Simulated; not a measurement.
Results of a calculation; reference values are marked as such.
All-electron atom: Ac+ in [Hg] 6p5 7s2 7p1 (not the ground configuration).

Level of theory: non-relativistic Kohn-Sham, SCAN, spin-polarised, spherical densities, point nucleus; open shells are filled with parallel spins first (spin-orbit coupling, left out, can overturn this in heavy ions); meta-GGA in the generalised Kohn-Sham scheme; relativity is left out, which matters for an element this heavy (a radial shooting solver on a logarithmic mesh with Libxc functionals).

Energy parts (eV):
part                       energy
total                  -645634.27
kinetic                 645500.94
electron-nucleus      -1530768.27
Hartree                 250885.26
exchange-correlation    -11252.20

Orbitals (lengths in bohr, moments of r in powers of bohr):
orbital  occ.  eigenvalue (eV)       <r^4>
1s up       1        -93857.86   3.752e-07
1s down     1        -93857.81   3.752e-07
2s up       1        -16187.88  0.00005899
2s down     1        -16187.86  0.00005899
2p up       3        -15637.09  0.00003667
2p down     3        -15637.05  0.00003667
3s up       1        -4047.894    0.001919
3s down     1        -4047.863    0.001919
3p up       3        -3778.679    0.001675
3p down     3        -3778.634    0.001675
3d up       5        -3277.152    0.001083
3d down     5        -3277.104    0.001083
4s up       1        -1012.499     0.03807
4s down     1        -1012.460     0.03807
4p up       3        -889.2809     0.03969
4p down     3        -889.2296     0.03968
4d up       5        -661.4661     0.04261
4d down     5        -661.4033     0.04259
4f up       7        -350.1295     0.04737
4f down     7        -350.0581     0.04735
5s up       1        -227.8896      0.7233
5s down     1        -227.8117      0.7230
5p up       3        -181.6633      0.9000
5p down     3        -181.5901      0.8975
5d up       5        -102.1949       1.600
5d down     5        -102.0808       1.578
6s up       1         -45.5897       16.86
6s down     1         -43.9369       17.14
6p up       3         -32.2777       26.49
6p down     2         -30.8925       27.90
7s up       1         -10.2529       515.8
7s down     1          -9.8754       443.3
7p up       1          -7.2931       853.1

The highest occupied level is 7p up at -7.293 eV. Spin moment in Bohr magnetons: 2. The density falls to 0.001 e/bohr^3 at r = 5.75 bohr. The spin density at the nucleus is -2.863 e/bohr^3 (1s -0.061, 2s -0.031, 3s 0.107, 4s 0.132, 5s 0.608, 6s -0.985, 7s -2.632).

Empty levels of this run are not shown, since the potential may be unsettled where no density lies.

Cost: the calculation behind this took 0.65 s of wall time on one thread (processor not recorded).
